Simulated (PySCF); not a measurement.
H$_{2}$AlCl$_{2}$FO, singlet, geometry from GFN2-xTB (such geometries of metal compounds can be far from the true shape); CASSCF(4,3)/6-31G in PySCF.

The PySCF input:
```python
from pyscf import gto, scf, mcscf, mp
import numpy

mol = gto.M(
    atom='''
Al    0.25641555   -0.00623480   -0.02460383
F     1.73776072   -0.77934312   -0.06565176
Cl   -0.16802856    0.99881769    1.69976272
Cl   -0.52108682    0.50191084   -1.84144997
O    -0.72988078   -1.73315134    0.31628197
H    -0.64895841   -2.16110051    1.17548514
H    -0.77028282   -2.39093341   -0.38634190
''',
    basis='6-31g',
    verbose=4,
)

mf = scf.RHF(mol)
mf.kernel()
mc = mcscf.CASSCF(mf, 3, 4)
mc.fix_spin_(ss=0.0)
noons, natorbs = mcscf.addons.make_natural_orbitals(mp.MP2(mf).run())
mc.kernel(natorbs)
occ = numpy.linalg.eigvalsh(mc.fcisolver.make_rdm1(mc.ci, mc.ncas, mc.nelecas))[::-1]
ss = mc.fcisolver.spin_square(mc.ci, mc.ncas, mc.nelecas)[0]
print('natural occupations', occ.round(4), ' <S^2>', round(ss, 4))
```

Output, abridged:

```
PySCF version 2.14.0

[INPUT] verbose = 4
[INPUT] num. atoms = 7
[INPUT] num. electrons = 66
[INPUT] charge = 0
[INPUT] spin (= nelec alpha-beta = 2S) = 0
[INPUT] symmetry False subgroup None
[INPUT] Mole.unit = angstrom
[INPUT] Symbol           X                Y                Z      unit          X                Y                Z       unit  Magmom
[...]
nuclear repulsion = 360.98662617952
number of shells = 35
number of NR pGTOs = 190
number of NR cGTOs = 61
basis = 6-31g
ecp = {}

******** <class 'pyscf.scf.hf.RHF'> ********
method = RHF
initial guess = minao
damping factor = 0
level_shift factor = 0
DIIS = <class 'pyscf.scf.diis.CDIIS'>
diis_start_cycle = 1
diis_space = 8
diis_damp = 0
SCF conv_tol = 1e-09
SCF conv_tol_grad = None
SCF max_cycles = 50
direct_scf = True
direct_scf_tol = 1e-13
Set gradient conv threshold to 3.16228e-05
Initial guess from minao.
init E= -1336.7834599299
[...]
cycle= 1 E= -1336.38500435669  delta_E= 0.398  |g|= 0.597  |ddm|= 2.24
[...]
cycle= 2 E= -1336.45135896239  delta_E= -0.0664  |g|= 0.327  |ddm|= 0.889
[...]
cycle= 3 E= -1336.46817684483  delta_E= -0.0168  |g|= 0.0394  |ddm|= 0.227
[...]
cycle= 4 E= -1336.46863818138  delta_E= -0.000461  |g|= 0.00907  |ddm|= 0.0562
[...]
cycle= 5 E= -1336.46866603402  delta_E= -2.79e-05  |g|= 0.00212  |ddm|= 0.0148
[...]
cycle= 6 E= -1336.46866811219  delta_E= -2.08e-06  |g|= 0.00081  |ddm|= 0.00376
[...]
cycle= 7 E= -1336.46866833655  delta_E= -2.24e-07  |g|= 0.000205  |ddm|= 0.001
[...]
cycle= 8 E= -1336.46866835842  delta_E= -2.19e-08  |g|= 3.43e-05  |ddm|= 0.000397
[...]
cycle= 9 E= -1336.46866835925  delta_E= -8.24e-10  |g|= 6.11e-06  |ddm|= 9.87e-05
[...]
Extra cycle  E= -1336.46866835927  delta_E= -2.64e-11  |g|= 2.59e-06  |ddm|= 1.07e-05
converged SCF energy = -1336.46866835927

******** <class 'pyscf.mp.mp2.RMP2'> ********
nocc = 33, nmo = 61
E(RMP2) = -1336.84062257158  E_corr = -0.371954212308361
E(SCS-RMP2) = -1336.83170587883  E_corr = -0.363037519561813
E_corr(same-spin) = -0.0961240790864089
E_corr(oppo-spin) = -0.275830133221953

******** <class 'pyscf.mcscf.mc1step.CASSCF'> ********
CAS (2e+2e, 3o), ncore = 31, nvir = 27
max_cycle_macro = 50
max_cycle_micro = 4
conv_tol = 1e-07
conv_tol_grad = None
orbital rotation max_stepsize = 0.02
orbital rotation threshold for CI restart = 0.01
augmented hessian ah_max_cycle = 30
augmented hessian ah_conv_tol = 1e-12
augmented hessian ah_linear dependence = 1e-14
augmented hessian ah_level shift = 1e-08
augmented hessian ah_start_tol = 2.5
augmented hessian ah_start_cycle = 3
augmented hessian ah_grad_trust_region = 3
kf_trust_region = 3
kf_interval = 4
ci_response_space = 4
ci_grad_trust_region = 3
with_dep4 0
natorb = False
canonicalization = True
sorting_mo_energy = False
ao2mo_level = 2
internal_rotation = False
******** <class 'pyscf.fci.addons.SpinPenaltyFCISolver'> ********
max. cycles = 50
conv_tol = 1e-08
davidson only = True
linear dependence = 1e-12
level shift = 0.001
max iter space = 12
nroots = 1
pspace_size = 400
spin = None
CASCI E = -1336.47070114727  S^2 = 0.0000000
Set conv_tol_grad to 0.000316228
macro iter   1 ( 21 JK    4 micro), CASSCF E = -1336.47336958630  dE = -2.66843903e-03  S^2 = 0.0000000
               |grad[o]|=0.00859  |grad[c]|=0.0284  |ddm|=0.00931  |maxRot[o]|=0.268
macro iter   2 ( 21 JK    4 micro), CASSCF E = -1336.47693618240  dE = -3.56659610e-03  S^2 = 0.0000000
               |grad[o]|=0.00934  |grad[c]|=0.0134  |ddm|=0.00183  |maxRot[o]|=0.159
macro iter   3 ( 21 JK    4 micro), CASSCF E = -1336.48045342186  dE = -3.51723945e-03  S^2 = 0.0000000
               |grad[o]|=0.0127  |grad[c]|=0.0231  |ddm|=0.00695  |maxRot[o]|=0.168
macro iter   4 ( 21 JK    4 micro), CASSCF E = -1336.48268630672  dE = -2.23288487e-03  S^2 = 0.0000000
               |grad[o]|=0.0128  |grad[c]|=0.0288  |ddm|=0.00762  |maxRot[o]|=0.189
macro iter   5 ( 21 JK    4 micro), CASSCF E = -1336.48356438511  dE = -8.78078387e-04  S^2 = 0.0000000
[...]
macro iter  32 ( 25 JK    4 micro), CASSCF E = -1336.48403580220  dE = -1.45605486e-06  S^2 = 0.0000000
               |grad[o]|=0.00104  |grad[c]|=0.000286  |ddm|=4.59e-05  |maxRot[o]|=0.0151
macro iter  33 (  7 JK    2 micro), CASSCF E = -1336.48403863273  dE = -2.83052873e-06  S^2 = 0.0000000
               |grad[o]|=0.000986  |grad[c]|=0.000349  |ddm|=3.41e-05  |maxRot[o]|=0.0203
macro iter  34 (  7 JK    2 micro), CASSCF E = -1336.48404396072  dE = -5.32798890e-06  S^2 = 0.0000000
               |grad[o]|=0.00102  |grad[c]|=0.00118  |ddm|=7.37e-05  |maxRot[o]|=0.0377
macro iter  35 (  7 JK    2 micro), CASSCF E = -1336.48405150807  dE = -7.54735311e-06  S^2 = 0.0000000
               |grad[o]|=0.00105  |grad[c]|=0.00249  |ddm|=0.000128  |maxRot[o]|=0.0514
macro iter  36 (  7 JK    2 micro), CASSCF E = -1336.48406092336  dE = -9.41528742e-06  S^2 = 0.0000000
               |grad[o]|=0.00108  |grad[c]|=0.0037  |ddm|=0.000206  |maxRot[o]|=0.0599
macro iter  37 (  7 JK    2 micro), CASSCF E = -1336.48407221182  dE = -1.12884620e-05  S^2 = 0.0000000
               |grad[o]|=0.00115  |grad[c]|=0.00404  |ddm|=0.000294  |maxRot[o]|=0.0647
macro iter  38 (  7 JK    2 micro), CASSCF E = -1336.48408587134  dE = -1.36595231e-05  S^2 = 0.0000000
               |grad[o]|=0.00126  |grad[c]|=0.00294  |ddm|=0.000409  |maxRot[o]|=0.0673
macro iter  39 (  7 JK    2 micro), CASSCF E = -1336.48410295939  dE = -1.70880448e-05  S^2 = 0.0000000
               |grad[o]|=0.00141  |grad[c]|=0.00148  |ddm|=0.000566  |maxRot[o]|=0.0686
macro iter  40 (  7 JK    2 micro), CASSCF E = -1336.48412504585  dE = -2.20864613e-05  S^2 = 0.0000000
               |grad[o]|=0.00162  |grad[c]|=0.00624  |ddm|=0.000783  |maxRot[o]|=0.0692
macro iter  41 (  7 JK    2 micro), CASSCF E = -1336.48415325951  dE = -2.82136625e-05  S^2 = 0.0000000
               |grad[o]|=0.00189  |grad[c]|=0.0135  |ddm|=0.00107  |maxRot[o]|=0.0695
macro iter  42 (  6 JK    2 micro), CASSCF E = -1336.48417488465  dE = -2.16251419e-05  S^2 = 0.0000000
               |grad[o]|=0.00209  |grad[c]|=0.0105  |ddm|=0.000739  |maxRot[o]|=0.0498
macro iter  43 (  5 JK    2 micro), CASSCF E = -1336.48418525636  dE = -1.03717100e-05  S^2 = 0.0000000
               |grad[o]|=0.00191  |grad[c]|=0.00407  |ddm|=0.000419  |maxRot[o]|= 0.03
macro iter  44 (  9 JK    3 micro), CASSCF E = -1336.48417645814  dE =  8.79822642e-06  S^2 = 0.0000000
               |grad[o]|=0.00153  |grad[c]|=0.00598  |ddm|=0.000287  |maxRot[o]|=0.0499
macro iter  45 ( 21 JK    4 micro), CASSCF E = -1336.48417826794  dE = -1.80979896e-06  S^2 = 0.0000000
               |grad[o]|=0.000812  |grad[c]|=0.00211  |ddm|=8.53e-05  |maxRot[o]|=0.0349
macro iter  46 (  7 JK    2 micro), CASSCF E = -1336.48418924430  dE = -1.09763673e-05  S^2 = 0.0000000
               |grad[o]|=0.000489  |grad[c]|=0.00747  |ddm|=0.000211  |maxRot[o]|=0.0378
macro iter  47 ( 19 JK    4 micro), CASSCF E = -1336.48418456810  dE =  4.67620589e-06  S^2 = 0.0000000
               |grad[o]|=0.000487  |grad[c]|=0.00339  |ddm|=8.5e-05  |maxRot[o]|=0.0223
macro iter  48 ( 21 JK    4 micro), CASSCF E = -1336.48418519215  dE = -6.24055474e-07  S^2 = 0.0000000
               |grad[o]|=0.000531  |grad[c]|=0.000983  |ddm|=1.73e-05  |maxRot[o]|=0.0243
macro iter  49 (  7 JK    2 micro), CASSCF E = -1336.48419136471  dE = -6.17255841e-06  S^2 = 0.0000000
               |grad[o]|=0.00036  |grad[c]|=0.00454  |ddm|=0.000124  |maxRot[o]|=0.0305
macro iter  50 ( 12 JK    3 micro), CASSCF E = -1336.48419134588  dE =  1.88294962e-08  S^2 = 0.0000000
               |grad[o]|=0.00027  |grad[c]|=0.0019  |ddm|=5.3e-05  |maxRot[o]|=0.0371
1-step CASSCF not converged,  50 macro (748 JK 158 micro) steps
CASSCF canonicalization
Density matrix diagonal elements [1.98759506 1.99985388 0.01255106]
CASSCF energy = -1336.48419134588
CASCI E = -1336.48419134588  E(CI) = -9.65485337236350  S^2 = 0.0000000
natural occupations [1.9999 1.9877 0.0124]  <S^2> 0.0
```

The run did not converge; its last values are not results.
